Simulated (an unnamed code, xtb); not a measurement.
One start, two levels: trisilylamine (intended: SMILES [SiH3]N([SiH3])[SiH3]), torsions set: Si1-N2-Si3-H8 = 90 deg, Si1-N2-Si4-H11 = 120 deg.

```xyz
13

Si    -1.4376     0.8016     0.5549
N     -0.0800    -0.0706    -0.1084
Si     0.4267    -1.5606     0.6452
Si     0.9960     0.7416    -1.2159
H     -2.4296    -0.1856     0.9732
H     -1.0277     1.6180     1.7013
H     -1.9654     1.6586    -0.5040
H     -0.3097    -2.6482     0.0047
H      1.8630    -1.6972     0.4193
H      0.1407    -1.5368     2.0842
H      2.3644     0.7643    -0.6865
H      0.9582     0.0098    -2.4797
H      0.5011     2.1054    -1.3881
```
Charge 0, spin multiplicity 1.

With GFN2-xTB (xtb) the first stationary point (minimum) lies 1.07 kcal/mol below the start; the intended bonds are there; point group C3v.

Problem. What does PBE0/def2-TZVP, restricted (unnamed code) give from the same start?

Solution. The same connectivity: the first stationary point (minimum) lies 2.94 kcal/mol below the start; the intended bonds are there; point group C3h.
Bonds (Å): Si1–N2 1.737, Si1–H5 1.488, Si1–H6 1.487, Si1–H7 1.487, N2–Si3 1.737, N2–Si4 1.737, Si3–H8 1.487, Si3–H9 1.488, Si3–H10 1.487, Si4–H11 1.487, Si4–H12 1.487, Si4–H13 1.488; angles (°): N2–Si1–H5 107.3, N2–Si1–H6 111.5, N2–Si1–H7 111.5, H5–Si1–H6 109.2, H5–Si1–H7 109.2, H6–Si1–H7 108.2, Si1–N2–Si3 120.0, Si1–N2–Si4 120.0, Si3–N2–Si4 120.0, N2–Si3–H8 111.5, N2–Si3–H9 107.3, N2–Si3–H10 111.5, H8–Si3–H9 109.2, H8–Si3–H10 108.2 (the first ones only).  Bonds are judged by distance (1.2 times the sum of covalent radii, 1.32 for bridging hydrogen, 1.5 where pieces are held stiffly; atoms across a flat four-ring of two O, N, S or halogen bridges, and doubly bridged s-block atoms, are not joined).
